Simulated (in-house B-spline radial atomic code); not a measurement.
Sg IV (Sg3+): [Rn] 5f14 6d2 8g1 (an excited or competing configuration)

All numbers are computed (Dirac-Hartree-Fock, average of configuration; Fermi nucleus of rms radius 5.96664 fm) with a radial B-spline atomic code at the basis-set limit, not measured.

Screening seen three ways: the hydrogenic charge with the same mean radius, Z_r = [3n² - l(l+1)]/(2<r>), the one with the same energy, Z_e = n√(-2ε), and Slater's rules. Values are occupation-weighted means over j. An effective charge above Z reflects the relativistic contraction of the inner shells.

```tsv
shell	electrons	ε (eV)	<r> (bohr)	Z_r	Z_e	Slater
1s	2	-166130	0.01088	137.90	110.50	105.70
2s	2	-33126	0.04469	134.26	98.68	101.85
2p	6	-26788	0.04349	114.97	88.74	101.85
3s	2	-8859.3	0.1175	114.88	76.55	94.75
3p	6	-7106.1	0.1239	100.86	68.56	94.75
3d	10	-5532.9	0.116	90.49	60.50	84.85
4s	2	-2525.1	0.2527	94.96	54.49	78.25
4p	6	-1939.7	0.2756	83.47	47.76	78.25
4d	10	-1353.6	0.288	72.91	39.90	66.85
4f	14	-840.68	0.2761	65.19	31.44	55.45
5s	2	-661.79	0.5102	73.50	34.87	48.35
5p	6	-466.3	0.5762	63.34	29.27	48.35
5d	10	-259.46	0.6661	51.79	21.83	34.85
6s	2	-144.15	1.092	49.44	19.53	16.35
6p	6	-90.605	1.33	39.85	15.48	16.35
5f	14	-79.869	0.8541	36.88	12.11	23.45
6d	2	-43.449	1.892	26.96	10.72	5.65
8g	1	-3.419	21.34	4.03	4.01	-
```

The least bound orbital is 8g7/2 at -3.418 eV, and it is also the most diffuse (<r> = 21.34 bohr).

Spin-orbit splittings of the orbital energies (j = l + 1/2 above j = l - 1/2 when positive): 2p 7977 eV, 3p 1919 eV, 3d 347.7 eV, 4p 539.9 eV, 4d 92.5 eV, 4f 26.23 eV, 5p 145.6 eV, 5d 21.75 eV, 6p 28.23 eV, 5f 3.918 eV, 6d 1.653 eV, 8g -0.001075 eV.

For the 1s electron the small component carries 17.9 % of the norm, the zero-frequency Breit interaction raises the level by 852.4 eV, self-energy by 643.8 eV, and vacuum polarisation lowers it by 203 eV.

The calculation behind this needed 7.1 s of wall time on one thread (processor not recorded).
